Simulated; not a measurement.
Basis-set extrapolation for C2H5NO2Si, SMILES `N=C1OC([SiH3])O1` (PBE0-D4/def2-TZVP geometry, frozen core). Multiplicity 1, RHF reference.

|  | def2-TZVPP | def2-QZVPP |
| --- | --- | --- |
| HF | -571.830822 | -571.852290 |
| MP2 correlation | -1.099054 | -1.179866 |
| CCSD(T) correlation | -1.178785 | not run |

Energies in hartree. Use E(X) = E(∞) + A·exp(−7.88·√X) for Hartree–Fock and E(X) = E(∞) + B·X^(−2.97) for correlation, with X = 3 and 4, and add CCSD(T) minus MP2 of the smaller set to the MP2 limit.

Question: What is the CCSD(T) energy at the basis-set limit?

Answer: HF limit: -571.852290 + (-0.021468) × 0.13774 = -571.85525. MP2 limit: -1.179866 + (-0.080812) × 0.74074 = -1.23973. Higher-order term: -1.178785 − (-1.099054) = -0.07973. Total: -573.17471 hartree, 103.6 kcal/mol below CCSD(T)/def2-TZVPP.

Wall-clock times of runs on this molecule (11 atoms): PBE0-D4/def2-TZVPP single point, 3.4 s; CCSD(T)/def2-TZVPP single point, 4.6 min. They ran on 4 threads of Arm Neoverse V1. The hosts were shared, and the program was a development build.
